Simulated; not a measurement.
`BN(C)[SiH2]Cl` + `N#C[SiH3]` → `N#C[SiH2]Cl` + `BN(C)[SiH3]`  (redistribution)

Calculated with an electronic-structure code (gas phase, PBE0-D4/def2-TZVP geometries, no zero-point term in ΔE). CCSD(T)/CBS is the MP2 limit (def2-TZVPP, def2-QZVPP) plus CCSD(T) − MP2 in def2-TZVPP, frozen cores. This one scheme is used for every species. Functionals use def2-TZVPP. Each species was taken in one conformer, which may not be the lowest.

```tsv
level	ΔE (kcal/mol)	difference from CCSD(T)/CBS
BLYP-D4	4.8	-0.2
r2SCAN-D4	4.9	-0.1
r2SCANh-D4	5.0	0.0
r2SCAN0-D4	5.1	0.1
BHLYP-D4	5.2	0.2
ωB97X-V	5.0	0.0
PBE-QIDH	4.9	-0.1
MP2/def2-SVP	4.7	-0.3
MP2/def2-TZVPP	4.9	-0.1
CCSD/def2-TZVPP	4.9	-0.1
CCSD(T)/CBS	5.0	0
```

Largest T1 diagnostic among the species: 0.013.

Leaving LDA and LC-ωPBE aside and taking each functional with its dispersion term where it has one, the values, not all of them listed here, spread over 0.7 kcal/mol, from B97M-V to BHLYP-D4.

CCSD(T)/CBS has its own doubt, a few kJ/mol and more with outer-core shells, so smaller differences from it don't rank the levels.

Wall times of runs on species here: PBE0-D4/def2-TZVP vibrational analysis (4 runs), 17 s to 3.8 min each. They ran on 2 to 4 threads of Arm Neoverse V2 or Intel Xeon Platinum 8259CL (where recorded). Some shared hosts; development build.
